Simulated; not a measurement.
Reactions of CH4BInO, SMILES `[InH2][B]1CO1`.

Calculated with an electronic-structure code (gas phase, PBE0-D4/def2-TZVP geometries, no zero-point term in ΔE). CBS: MP2 limit from def2 TZ/QZ plus the TZ coupled-cluster correction, frozen cores. This one scheme is used for every species. DFT in def2-TZVPP. def2 core potentials past Kr. For In outer-core shells are correlated without core-valence functions, which leaves a few kJ/mol of doubt a bond. One conformer a species, not always the lowest.

```tsv
reaction	MP2/CBS(def2) (kJ/mol)	ωB97X-V (kJ/mol)	B2PLYP (kJ/mol)	r2SCAN-D4 (kJ/mol)
`[InH2][B]1CO1` + `BOC` → `BB1CO1` + `C[O][InH2]`	122	120	122	114
`[InH2][B]1CO1` + `NN([SiH3])[SiH3]` → `[SiH3][N]([SiH3])[InH2]` + `NB1CO1`	-341	-308	-320	-320
`[InH2][B]1CO1` + HCl → `ClB1CO1` + `[InH3]`	-65	-71	-71	-74
`[InH2][B]1CO1` + `N=C=O` → `O=C=[N][InH2]` + `B1CO1`	-83	-75	-79	-71
`[InH2][B]1CO1` + H₂S → `[SH][InH2]` + `B1CO1`	-102	-95	-99	-100
```

Question: Give the CCSD(T)/CBS values in the same order. (An estimate is asked.)

Answer: Computed: 120, -327, -62, -78, -97 kJ/mol.

Largest T1 diagnostic: 0.018, for `N=C=O`.

Wall-clock times of runs on species here (2 to 12 atoms): PBE0-D4/def2-TZVPP single point (15 runs), 0.2 to 4.6 s each; PBE0-D4/def2-TZVP vibrational analysis (15 runs), 1.5 s to 3.5 min each. They ran on 2 to 4 threads of various Arm Neoverse and Intel Xeon processors (where recorded). Some hosts were shared, so the times are rough. The program was a development build.
